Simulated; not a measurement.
All-electron atom: No II in [Rn] 5f14 7s1.

Method: Dirac Kohn-Sham, PBE, spin-unpolarised, spherical densities, point nucleus; computed with a radial shooting solver on a logarithmic mesh with Libxc functionals.

Energy parts (hartree):
part                       energy
total                 -36811.8120
kinetic                48536.4048
electron-nucleus      -98258.8269
Hartree                13494.6743
exchange-correlation    -584.0642

Orbitals (lengths in bohr, moments of r in powers of bohr; r(max) is where P^2 peaks):
| orbital | occ. | eigenvalue (hartree) | r(max) | <r^4> | small-component weight |
|---|---|---|---|---|---|
| 1s1/2 | 2 | -5512.624 | 0.006594 | 1.095e-07 | 1.64e-01 |
| 2s1/2 | 2 | -1072.455 | 0.04101 | 0.00001404 | 3.95e-02 |
| 2p1/2 | 2 | -1036.583 | 0.02829 | 7.768e-06 | 3.96e-02 |
| 2p3/2 | 4 | -797.7165 | 0.03864 | 0.00001799 | 3.18e-02 |
| 3s1/2 | 2 | -279.2736 | 0.1167 | 0.0005001 | 1.37e-02 |
| 3p1/2 | 2 | -263.1437 | 0.1073 | 0.0004166 | 1.37e-02 |
| 3p3/2 | 4 | -206.6197 | 0.1276 | 0.0007651 | 1.14e-02 |
| 3d3/2 | 4 | -182.5124 | 0.09730 | 0.0004709 | 1.13e-02 |
| 3d5/2 | 6 | -171.8567 | 0.1025 | 0.0005552 | 1.07e-02 |
| 4s1/2 | 2 | -75.29340 | 0.2587 | 0.009672 | 5.18e-03 |
| 4p1/2 | 2 | -67.84614 | 0.2539 | 0.009615 | 5.07e-03 |
| 4p3/2 | 4 | -52.36517 | 0.2920 | 0.01641 | 4.18e-03 |
| 4d3/2 | 4 | -40.99024 | 0.2784 | 0.01623 | 3.96e-03 |
| 4d5/2 | 6 | -38.28278 | 0.2888 | 0.01863 | 3.76e-03 |
| 4f5/2 | 6 | -23.29331 | 0.2401 | 0.01690 | 3.42e-03 |
| 4f7/2 | 8 | -22.53235 | 0.2445 | 0.01804 | 3.34e-03 |
| 5s1/2 | 2 | -17.56610 | 0.5241 | 0.1547 | 1.83e-03 |
| 5p1/2 | 2 | -14.47250 | 0.5342 | 0.1778 | 1.72e-03 |
| 5p3/2 | 4 | -10.39810 | 0.6094 | 0.3087 | 1.37e-03 |
| 5d3/2 | 4 | -5.96962 | 0.6423 | 0.4678 | 1.14e-03 |
| 5d5/2 | 6 | -5.37383 | 0.6656 | 0.5497 | 1.07e-03 |
| 5f5/2 | 6 | -0.51131 | 0.7778 | 4.147 | 5.83e-04 |
| 5f7/2 | 8 | -0.42557 | 0.7951 | 5.353 | 5.47e-04 |
| 6s1/2 | 2 | -2.59539 | 1.097 | 3.865 | 4.37e-04 |
| 6p1/2 | 2 | -1.67733 | 1.188 | 6.374 | 3.47e-04 |
| 6p3/2 | 4 | -1.06953 | 1.419 | 14.74 | 2.27e-04 |
| 7s1/2 | 1 | -0.36061 | 2.937 | 261.5 | 4.88e-05 |

The highest occupied level is 7s1/2 at -9.813 eV. The density falls to 0.001 e/bohr^3 at r = 4.30 bohr. For comparison, the ionisation energy in NIST's Atomic Spectra Database is 12.93 eV (theoretical). In exact Kohn-Sham theory the highest level is minus the ionisation energy, but local and semilocal functionals leave it too shallow, through self-interaction and a potential that decays too fast; potentials with the right tail come closer. Summed over all electrons, <r^2> = 65.17 bohr^2, which gives a Langevin (diamagnetic) susceptibility term of -51.6 x 10^-6 cm^3/mol.

Beside tabulated values, note that spin-unpolarised runs miss the spin-polarisation part of the exchange energy of open shells.

Timing: the run behind this took 0.22 s (wall time) on one thread (processor not recorded).
